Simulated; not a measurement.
Results of a calculation; reference values are marked as such.
Species: neutral darmstadtium. Configuration: [Rn] 5f14 6d7 7s1 6f2 (a chosen configuration; the ground configuration is not known). Code: a radial shooting solver on a logarithmic mesh with Libxc functionals. Model: Dirac Kohn-Sham, PBE, spin-unpolarised, spherical densities, finite nucleus; open shells fill j = l - 1/2 first; Fermi nuclear charge, rms radius 6.05 fm (estimated from 0.836 A^(1/3) + 0.57 fm). Some entries of the table are withheld. Estimate them.

orbital  occ.  eigenvalue (hartree)  <r^2> (bohr^2)  <1/r> (bohr^-1)
1s1/2       2             -6695.969       0.0001504            177.5
2s1/2       2             -1348.496        0.002141            47.25
2p1/2       2             -1313.309        0.001388            47.81
2p3/2       4             -953.7402        0.002537            28.13
3s1/2       2             -359.5346             (1)            16.63
3p1/2       2             -342.2582         0.01234            16.67
3p3/2       4             -255.7139         0.01831            11.44
3d3/2       4             -228.4550         0.01342            11.34
3d5/2       6             -213.3198         0.01495            10.53
4s1/2       2             -101.7374         0.06356            7.087
4p1/2       2             -93.30942         0.06174            7.011
4p3/2       4             -68.84712         0.08598            5.230
4d3/2       4             -55.66989         0.08191            5.062
4d5/2       6             -51.64032         0.08887            4.774
4f5/2       6             -34.32587         0.07670            4.557
4f7/2       8             -33.14989         0.07977            4.449
5s1/2       2             -26.07715          0.2481            3.264
5p1/2       2                   (2)          0.2582            3.162
5p3/2       4                   (3)          0.3571            2.471
5d3/2       4             -10.02408          0.4076            2.265
5d5/2       6              -9.03890          0.4437            2.146
6s1/2       2              -4.86638           1.065            1.429
6p1/2       2              -3.56949           1.234            1.315
5f5/2       6                   (4)          0.6470            1.752
5f7/2       8                   (5)          0.6801            1.705
6p3/2       4              -2.21750           1.858            1.017
6d3/2       4              -0.77585           3.314           0.7578
7s1/2       1              -0.71490           6.290           0.5406
6d5/2       3              -0.67163           3.782           0.7057
6f5/2       2              -0.02199           121.3           0.1147
6f7/2       0              -0.02191           121.9           0.1142

Answer. 
(1) 3s1/2 <r^2> (bohr^2): 0.01411
(2) 5p1/2 eigenvalue (hartree): -22.35055
(3) 5p3/2 eigenvalue (hartree): -15.46699
(4) 5f5/2 eigenvalue (hartree): -2.69451
(5) 5f7/2 eigenvalue (hartree): -2.49750

Timing: the run behind this took 0.34 s of wall time on one thread (processor not recorded).
